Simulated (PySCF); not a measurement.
An unknown is described by computed data only.

Formula: C8H10FP.

| Quantity | Value |
| --- | --- |
| 1H NMR | chemical shifts (computed TMS as zero) by class: 6.86 (1 H), 6.46 (1 H), 5.63 (1 H), 4.74 (1 H), 2.31 (3 H), 2.24 (3 H) ppm [GIAO PBE0/pcSseg-1] |
| Rotational structure | rotational constants A, B, C: 1.398, 1.149, 0.639 GHz [GFN2-xTB] |
| NMR, other nuclei | isotropic shieldings of nuclei other than C and H, by class: 288 (1 F), 397 (1 P) ppm [GIAO PBE0/pcSseg-1] |
| Dipole | 1.40 D [PBE0/pcSseg-1] |
| 13C NMR | chemical shifts (computed TMS as zero) by class: 169.9 (1 C), 148.1 (1 C), 143.6 (1 C), 134.3 (1 C), 123.3 (1 C), 121.2 (1 C), 17.9 (1 C), 13.0 (1 C) ppm [GIAO PBE0/pcSseg-1] |

The electronic properties come from PySCF, for the isolated species, density fitting. Levels stand in brackets. Geometry: GFN2-xTB, one conformer, isolated molecule. NMR values are class means; diastereotopic atoms form classes of their own.

Problem. Give a SMILES that accounts for the data.

Solution. Numbering: `[CH2:1]=[CH:2][c:3]1[c:4]([CH3:5])[pH:6][c:7]([CH3:8])[c:9]1[F:10]`. 8 carbons fall into 8 classes; from least to most shielded: unsaturated ring carbon [C9] (169.9 ppm), unsaturated ring carbon [C4] (148.1 ppm), unsaturated ring carbon [C3] (143.6 ppm), alkene CH carbon [C2] (134.3 ppm), terminal =CH2 carbon [C1] (123.3 ppm), unsaturated ring carbon [C7] (121.2 ppm), carbon bonded to C and 3 H [C5] (17.9 ppm), carbon bonded to C and 3 H [C8] (13.0 ppm). Hydrogen classes from least to most shielded: 1 H on an alkene CH carbon, C2 (6.86 ppm), 1 H on a terminal =CH2 carbon, C1 (6.46 ppm), 1 H on a terminal =CH2 carbon, C1 (5.63 ppm), 1 H on a ring phosphorus, P6 (4.74 ppm), 3 H on a carbon bonded to C and 3 H, C5 (2.31 ppm), 3 H on a carbon bonded to C and 3 H, C8 (2.24 ppm, a mean of values up to 0.8 ppm apart in this geometry). The other shieldings belong to: 288 ppm, fluorine bonded to C [F10]; 397 ppm, ring phosphorus [P6]. By its constants the optimised geometry is an asymmetric top. Structure: `C=Cc1c(C)[pH]c(C)c1F`. Computed isomers that give other values at the same levels: `C=[P@]1(C#CC)CC=C(F)C1` (13C chemical shifts (computed TMS as zero) by class: 167.9 (1 C), 108.0 (1 C), 107.8 (1 C), 81.6 (1 C), 45.6 (1 C), 39.5 (1 C), 10.9 (1 C), 5.6 (1 C) ppm); `CP(C)c1ccccc1F` (13C chemical shifts (computed TMS as zero) by class: 173.4 (1 C), 139.7 (1 C), 134.5 (1 C), 133.6 (1 C), 129.4 (1 C), 119.9 (1 C), 16.5 (2 C) ppm); `C/C=C\P1C=CC(F)C=C1` (13C chemical shifts (computed TMS as zero) by class: 148.0 (1 C), 140.2 (2 C), 136.7 (2 C), 134.6 (1 C), 91.2 (1 C), 21.1 (1 C) ppm). The assignments are read from this structure; whether some other isomer fits the data as well wasn't checked.

Conformer computed: `[CH2:1]=[CH:2][c:3]1[c:4]([CH3:5])[pH:6][c:7]([CH3:8])[c:9]1[F:10]`: C1–C2–C3–C4 180°.

Cost: 4 timed runs behind this (PBE0/pcSseg-1 NMR shielding; inputs of 20 atoms) took 38 s to 3.2 min of wall time each, on one thread of Arm Neoverse V1 or Arm Neoverse V2 (where recorded). Some hosts were shared, so the times are rough.
